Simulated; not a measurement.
Reactions of `NC[SiH2][GeH3]`.

Program: an electronic-structure code. Geometries: PBE0-D4/def2-TZVP. ΔE: electronic, gas phase. CCSD(T)/CBS adds triple-zeta CCSD(T) − MP2 to the extrapolated MP2 energy (def2 sets, frozen cores). This one scheme is used for every species. Functionals use def2-TZVPP. Elements past krypton have def2 core potentials. For Ge, In outer-core shells are correlated without core-valence functions, which leaves a few kJ/mol of doubt a bond. Scalar relativity is left out up to krypton. Each species was taken in one conformer, which may not be the lowest.

```json
{"reaction": "`NC[SiH2][GeH3]` + PH₃ → `NC[SiH2]P` + GeH₄", "PBE-D4 (eV)": "-0.05", "CCSD/CBS(def2) (eV)": "-0.03", "MP2/CBS(def2) (eV)": "-0.08", "B2PLYP (eV)": "-0.05"}
{"reaction": "`NC[SiH2][GeH3]` + `BN(C)[SiH3]` → `C[N]([SiH3])[GeH3]` + `B[SiH2]CN`", "PBE-D4 (eV)": "2.00", "CCSD/CBS(def2) (eV)": "1.86", "MP2/CBS(def2) (eV)": "1.92", "B2PLYP (eV)": "1.92"}
{"reaction": "`NC[SiH2][GeH3]` + `O[SiH](O)O` → `O[SiH](O)[O][GeH3]` + `NC[SiH3]`", "PBE-D4 (eV)": "-0.02", "CCSD/CBS(def2) (eV)": "-0.20", "MP2/CBS(def2) (eV)": "-0.20", "B2PLYP (eV)": "-0.26"}
{"reaction": "`NC[SiH2][GeH3]` + H₂O → `O[SiH2][GeH3]` + CH₃NH₂", "PBE-D4 (eV)": "-0.84", "CCSD/CBS(def2) (eV)": "-0.95", "MP2/CBS(def2) (eV)": "-0.92", "B2PLYP (eV)": "-1.03"}
{"reaction": "`NC[SiH2][GeH3]` + `[F][In]([Cl])[Cl]` → `[Cl][In]([Cl])[GeH3]` + `NC[SiH2]F`", "PBE-D4 (eV)": "-1.38", "CCSD/CBS(def2) (eV)": "-1.57", "MP2/CBS(def2) (eV)": "-1.62", "B2PLYP (eV)": "-1.58"}
{"reaction": "`NC[SiH2][GeH3]` + `NN[SiH3]` → `N[SiH2][GeH3]` + `NCN[SiH3]`", "PBE-D4 (eV)": "-1.71", "CCSD/CBS(def2) (eV)": "-1.91", "MP2/CBS(def2) (eV)": "-1.97", "B2PLYP (eV)": "-1.89"}
{"reaction": "`NC[SiH2][GeH3]` + `[SiH3][GeH2][GeH2][SiH2][GeH3]` → `[GeH3][SiH2][GeH2][SiH2][GeH3]` + `N[CH2][GeH2][SiH3]`", "PBE-D4 (eV)": "0.20", "CCSD/CBS(def2) (eV)": "0.22", "MP2/CBS(def2) (eV)": "0.23", "B2PLYP (eV)": "0.23"}
{"reaction": "`NC[SiH2][GeH3]` + `N[SiH](O)O` → `O[SiH](O)[NH][GeH3]` + `NC[SiH3]`", "PBE-D4 (eV)": "0.24", "CCSD/CBS(def2) (eV)": "0.07", "MP2/CBS(def2) (eV)": "0.06", "B2PLYP (eV)": "0.06"}
{"reaction": "`NC[SiH2][GeH3]` + CH₃OH → `CO[SiH2]CN` + GeH₄", "PBE-D4 (eV)": "-0.64", "CCSD/CBS(def2) (eV)": "-0.82", "MP2/CBS(def2) (eV)": "-0.84", "B2PLYP (eV)": "-0.87"}
```

Give the CCSD(T)/CBS values in the same order. (Best estimate.)

Computed: -0.04, 1.89, -0.18, -0.92, -1.53, -1.89, 0.22, 0.09, -0.80 eV.

Largest T1 diagnostic: 0.014, for `[F][In]([Cl])[Cl]`.

Wall times of runs on species here (3 to 17 atoms): PBE-D4/def2-TZVPP single point (26 runs), 0.25 to 18 s each on 2 to 4 threads, plus one NVIDIA H100 GPU for 3 of the runs; PBE0-D4/def2-TZVPP single point (26 runs), 0.2 to 20 s each on 2 to 4 threads, plus one NVIDIA H100 GPU for 3 of the runs; PBE0-D4/def2-TZVP relaxation (26 runs), 0.8 s to 3 min each on 2 to 4 threads, plus one NVIDIA H100 GPU for 4 of the runs; CCSD(T)/def2-TZVPP single point (26 runs), 0.3 s to 11 min each on 2 to 4 threads, plus one NVIDIA H100 GPU for 5 of the runs; PBE0-D4/def2-TZVP vibrational analysis (17 runs), 0.8 s to 9.5 min each on 2 to 4 threads. They ran on various AMD EPYC and Arm Neoverse processors (where recorded). Some hosts and some GPUs were shared with other jobs. The program was a development build.
